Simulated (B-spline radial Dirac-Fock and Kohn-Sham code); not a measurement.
# Form factor and incoherent scattering function of Pu⁵³⁺

System: plutonium as Pu⁵³⁺ in the configuration [Kr] 4d5.

Input file task.json (cfg lists n, l and occupation; rrms is the nuclear radius in fm):

```json
{"items": [{
  "Z": 94,
  "q": 53,
  "cfg": [[1, 0, 2], [2, 0, 2], [2, 1, 6], [3, 0, 2], [3, 1, 6], [3, 2, 10], [4, 0, 2], [4, 1, 6], [4, 2, 5]],
  "A": 244,
  "rrms": 5.8948,
  "do": ["scatter"],
  "s": [0.0, 0.07, 0.09, 0.11, 0.14, 0.17, 0.21, 0.25, 0.31, 0.39, 0.47, 0.58, 0.72, 0.88, 1.09, 1.34, 1.65, 2.03, 2.5, 3.07, 3.78, 4.65, 5.72],
  "pz": [0, 0.1, 0.2, 0.3, 0.4, 0.5, 0.6, 0.8, 1.0, 1.2, 1.4, 1.6, 1.8, 2.0, 2.5, 3.0, 4.0, 5.0, 7.0, 10.0, 15.0, 20.0, 30.0, 40.0, 60.0, 100.0],
  "hv_scatter": [1000, 2000, 5000, 8047.8, 10000, 17479.3, 20000, 1000000]
}]}
```

Run with: `python xray_run.py task.json out`

These are calculated numbers from a radial finite-basis atomic code; the model is relativistic Hartree-Fock (Dirac-Fock) wave functions, averaged over the configuration. f₀ is the Fourier transform of the spherical electron density, S the Waller-Hartree incoherent function, and s = sin θ/λ. The electron scattering factor follows from the Mott-Bethe formula f_e = 0.023934 Å⁻¹·(Z − f₀)/s².

| s (Å⁻¹) | f₀ | S | f_e (Å) |
| --- | --- | --- | --- |
| 0 | 41.000 | 0.000 | – |
| 0.07 | 40.937 | 0.055 | 259.184 |
| 0.09 | 40.897 | 0.091 | 156.911 |
| 0.11 | 40.846 | 0.135 | 105.140 |
| 0.14 | 40.750 | 0.219 | 65.024 |
| 0.17 | 40.633 | 0.321 | 44.197 |
| 0.21 | 40.442 | 0.487 | 29.067 |
| 0.25 | 40.213 | 0.685 | 20.597 |
| 0.31 | 39.800 | 1.038 | 13.499 |
| 0.39 | 39.128 | 1.607 | 8.634 |
| 0.47 | 38.329 | 2.271 | 6.032 |
| 0.58 | 37.049 | 3.308 | 4.052 |
| 0.72 | 35.181 | 4.771 | 2.716 |
| 0.88 | 32.829 | 6.537 | 1.891 |
| 1.09 | 29.614 | 8.854 | 1.297 |
| 1.34 | 25.930 | 11.459 | 0.907 |
| 1.65 | 21.986 | 14.379 | 0.633 |
| 2.03 | 18.328 | 17.499 | 0.439 |
| 2.5 | 15.245 | 20.685 | 0.302 |
| 3.07 | 12.590 | 23.678 | 0.207 |
| 3.78 | 9.882 | 26.555 | 0.141 |
| 4.65 | 7.343 | 29.346 | 0.096 |
| 5.72 | 5.580 | 31.975 | 0.065 |

f₀ starts at the number of electrons, 41, and has fallen to half at s ≈ 1.80 Å⁻¹. The sum of ⟨r²⟩ over the electrons is 1.737 bohr². For an ion f_e diverges as s goes to zero, because of the net charge.
